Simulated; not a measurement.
Species: Dy3+. Configuration: [Xe] 4f9. All-electron calculation, Dirac Kohn-Sham, LDA (Slater exchange, Perdew-Wang correlation), spin-unpolarised, spherical densities, point nucleus; open shells fill j = l - 1/2 first. Program: a radial shooting solver on a logarithmic mesh with Libxc functionals.

X-ray form factor f0, the Fourier transform of the density (f0(0) = 63):

sin(theta)/lambda (1/angstrom)  f0 (electrons)
0.05                                    62.379
0.1                                     60.614
0.15                                    57.970
0.2                                     54.789
0.25                                    51.399
0.3                                     48.052
0.4                                     42.013
0.5                                     37.029
0.6                                     32.902
0.8                                     26.421
1                                       21.795
1.25                                    18.061
1.5                                     15.679
2                                       12.132

Timing: the calculation behind this needed 0.17 s of wall time on one thread (processor not recorded).
